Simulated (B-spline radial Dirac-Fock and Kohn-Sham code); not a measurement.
## Elastic scattering of 25.7 keV electrons by the Ra atom

Model: relativistic (Dirac) partial waves in the static field of the Dirac-Fock atom with Furness-McCarthy exchange, without polarisation or absorption potentials. Program: a radial atomic solver.

Input file task.json (cfg lists n, l and occupation; rrms is the nuclear radius in fm):

```json
{"items": [{
  "Z": 88,
  "q": 0,
  "cfg": [[1, 0, 2], [2, 0, 2], [2, 1, 6], [3, 0, 2], [3, 1, 6], [3, 2, 10], [4, 0, 2], [4, 1, 6], [4, 2, 10], [4, 3, 14], [5, 0, 2], [5, 1, 6], [5, 2, 10], [6, 0, 2], [6, 1, 6], [7, 0, 2]],
  "A": 226,
  "rrms": 5.7211,
  "do": "elastic",
  "energies": [[25700.0, 0]],
  "theta": [5, 10, 15, 20, 25, 30, 35, 40, 45, 50, 55, 60, 65, 70, 75, 80, 85, 90, 95, 100, 105, 110, 115, 120, 125, 130, 135, 140, 145, 150, 155, 160, 165, 170, 175]
}]}
```

Command: `python xray2_run.py task.json out`

```tsv
θ (°)	dσ/dΩ (a₀²/sr)	Sherman function
5	11.7	0.000
10	1.49	0.001
15	0.429	-0.001
20	0.184	-0.005
25	0.0953	-0.010
30	0.0541	-0.010
35	0.0331	-0.001
40	0.0215	0.018
45	0.0147	0.046
50	0.0105	0.077
55	0.00776	0.106
60	0.00594	0.126
65	0.00469	0.130
70	0.00382	0.114
75	0.00320	0.075
80	0.00275	0.018
85	0.00243	-0.054
90	0.00221	-0.131
95	0.00205	-0.206
100	0.00194	-0.273
105	0.00188	-0.325
110	0.00185	-0.361
115	0.00183	-0.380
120	0.00184	-0.385
125	0.00186	-0.377
130	0.00188	-0.360
135	0.00191	-0.335
140	0.00195	-0.304
145	0.00198	-0.270
150	0.00201	-0.234
155	0.00204	-0.196
160	0.00207	-0.157
165	0.00209	-0.118
170	0.00210	-0.079
175	0.00211	-0.039
```

The total elastic cross section is 2.53 a₀², the first transport cross section 0.0479 a₀² and the second, weighted with (3/2) sin²θ, 0.0872 a₀². The mean deflection is ⟨1 − cos θ⟩ = 0.0190, and 0.48 % of the collisions scatter beyond 90°.

On this grid of angles the cross section has a minimum near 115°.

Values without a named source are computed, but for edge energies of neutral atoms, which are taken from tables.
